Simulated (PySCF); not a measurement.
Se(iPr)(OH) (C3H8OSe), SMILES CC(C)[Se]O. Atoms are numbered in the order given.

```xyz
13

Se     0.2581     0.4240     0.8030
C     -0.9645    -0.6092    -0.3335
C     -0.3354    -1.9386    -0.7149
C     -1.4056     0.2020    -1.5397
H     -1.8204    -0.7705     0.3469
H     -1.0117    -2.5139    -1.3686
H      0.6049    -1.7660    -1.2605
H     -0.1064    -2.5463     0.1718
H     -1.9035     1.1362    -1.2428
H     -2.1018    -0.3801    -2.1660
H     -0.5350     0.4562    -2.1650
O      1.6082     0.5783    -0.4036
H      1.4645     1.4161    -0.8611
```

Geometry: PBE0-D3(BJ)/def2-SVP. One conformer was computed; it need not be the lowest.

These are PBE/def2-TZVP in PySCF values and carry that method's errors.

ESP charges are fitted to the potential on shells at 1.4 to 2.0 van der Waals radii. Atomic charges (e):

| atom | ESP fit | IAO | meta-Löwdin | Löwdin |
|---|---|---|---|---|
| Se1 | (withheld) | 0.35 | 0.32 | 0.38 |
| C2 | 0.22 | -0.20 | -0.15 | -0.50 |
| C3 | (withheld) | -0.43 | -0.35 | -0.32 |
| C4 | (withheld) | -0.43 | -0.35 | -0.33 |
| H5 | (withheld) | 0.15 | 0.12 | 0.15 |
| H6 | 0.14 | 0.14 | 0.11 | 0.12 |
| H7 | 0.18 | 0.15 | 0.12 | 0.13 |
| H8 | 0.13 | 0.15 | 0.12 | 0.13 |
| H9 | 0.14 | 0.15 | 0.12 | 0.12 |
| H10 | 0.19 | 0.15 | 0.12 | 0.13 |
| H11 | 0.18 | 0.14 | 0.11 | 0.12 |
| O12 | -0.43 | -0.68 | -0.64 | -0.27 |
| H13 | 0.37 | 0.36 | 0.34 | 0.14 |

Problem. Complete the blanks. (An estimate is asked for; the answer gives what the named calculation found.)

Solution. 
- Se1, ESP fit: -0.08
- C3, ESP fit: -0.53
- C4, ESP fit: -0.66
- H5, ESP fit: 0.13

Problem. Give the Mayer and Wiberg (Löwdin basis) orders of the bonds. (An estimate is asked for; the answer gives what the named calculation found.)

Solution. 
```
bond     Mayer  Wiberg
-------  -----  ------
Se1–C2    1.03    1.34
C2–C3     0.99    1.28
C2–C4     0.98    1.28
C2–H5     0.92    0.81
C3–H6     0.95    0.89
C3–H7     0.96    0.89
C3–H8     0.96    0.90
C4–H9     0.96    0.90
C4–H10    0.95    0.89
C4–H11    0.97    0.90
Se1–O12   1.00    1.51
O12–H13   0.89    1.07
```
